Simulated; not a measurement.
Reactions of C2H7BClGa, SMILES `[CH3][Ga]([CH3])[BH]Cl`.

Computed with an electronic-structure code on PBE0-D4/def2-TZVP structures; ΔE is electronic, products minus reactants. CCSD(T)/CBS adds triple-zeta CCSD(T) − MP2 to the extrapolated MP2 energy (def2 sets, frozen cores). This one scheme is used for every species. For Ga, Ge, Se outer-core shells are correlated without core-valence functions, which leaves a few kJ/mol of doubt a bond. Scalar relativity is left out up to krypton. Each species was taken in one conformer, which may not be the lowest.

(1) Order these by ΔE at CCSD(T)/CBS, lowest first. (Best estimate.)
A. `[CH3][Ga]([CH3])[BH]Cl` + `C=O` → `[CH3][Ga]([CH3])[CH]=O` + `BCl`
B. `[CH3][Ga]([CH3])[BH]Cl` + H₂O → `OBCl` + `[CH3][GaH][CH3]`
C. `[CH3][Ga]([CH3])[BH]Cl` + H₂O → `[CH3][Ga]([CH3])[OH]` + `BCl`
D. `[CH3][Ga]([CH3])[BH]Cl` + `C[SeH]` → `C[Se]BCl` + `[CH3][GaH][CH3]`
E. `[CH3][Ga]([CH3])[BH]Cl` + `CCNC` → `CCN(C)BCl` + `[CH3][GaH][CH3]`
F. `[CH3][Ga]([CH3])[BH]Cl` + `OC(F)(F)F` → `FC(F)(F)OBCl` + `[CH3][GaH][CH3]`
G. `[CH3][Ga]([CH3])[BH]Cl` + H₂Se → `[CH3][Ga]([CH3])[SeH]` + `BCl`
H. `[CH3][Ga]([CH3])[BH]Cl` + `C[C](=N)[GeH3]` → `C/[C]([GeH3])=[N]\[Ga]([CH3])[CH3]` + `BCl`

Largest T1 diagnostic: 0.015, for `C=O`.

## Answers

(1) E (-1.72 eV), B (-1.59 eV), G (-1.45 eV), F (-1.35 eV), D (-1.01 eV), C (-0.93 eV), H (-0.54 eV), A (+0.05 eV).

Wall times of runs on species here (3 to 19 atoms): PBE0-D4/def2-TZVP relaxation (18 runs), 0.8 s to 3.3 min each on 2 to 4 threads, plus one NVIDIA H100 GPU for 3 of the runs; PBE0-D4/def2-TZVP vibrational analysis (13 runs), 0.8 s to 3.9 min each on 2 to 4 threads. They ran on various AMD EPYC and Arm Neoverse processors (where recorded). Some hosts and some GPUs were shared with other jobs. The program was a development build.
